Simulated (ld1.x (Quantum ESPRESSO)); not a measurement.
PBE PAW dataset for polonium (Po), non-relativistic all-electron reference.

| Property | Result |
| --- | --- |
| Element | Po (Z = 84) |
| Generator | ld1.x (Quantum ESPRESSO) 7.5 |
| Type | PAW |
| Functional | PBE |
| Relativity | non-relativistic |
| Frozen core | [Xe] |
| Valence charge | 30 |
| Reference configuration | 4f14 5d10 6s2 6p4 |
| Partial waves | 6s (bound): rcut 1.85, rcutus 2.00 bohr; 6s channel at -0.65 Ry: rcut 1.85, rcutus 2.00 bohr; 6p (bound): rcut 2.50, rcutus 2.70 bohr; 6p channel at 3.4 Ry: rcut 2.50, rcutus 2.70 bohr; 5d (bound): rcut 1.00, rcutus 1.20 bohr; 5d channel at -1.55 Ry: rcut 1.00, rcutus 1.20 bohr; 4f (bound): rcut 0.40, rcutus 0.50 bohr; 4f channel at -12.3 Ry: rcut 0.40, rcutus 0.50 bohr |
| Local potential | all-electron potential smoothed inside 2.45 bohr (lloc = -1) |
| Core correction | Bessel-smoothed model core, default radius (core density twice the valence density) |
| Augmentation charge | PSQ, radius 0.35 bohr |

All-electron outer shells of the reference configuration (PBE, non-relativistic, ld1.x):

```csv
shell,level (eV),outermost node (bohr),outermost maximum (bohr)
4f,-195.76,–,0.33
5s,-136.86,0.48,0.83
5p,-99.47,0.49,0.88
5d,-37.65,0.50,0.99
6s,-13.19,1.07,2.03
6p,-5.77,1.15,2.38
```

(1) Does the generator finish with these settings?

## Answers

(1) No. ld1.x (Quantum ESPRESSO) 7.5 stopped with "compute_chi: phi_in too large before r_c": the pseudo-wave handed to the routine for χ is out of range inside the radius.

Run time: the run behind this lasted 0.65 s of wall time on one thread (processor not recorded).
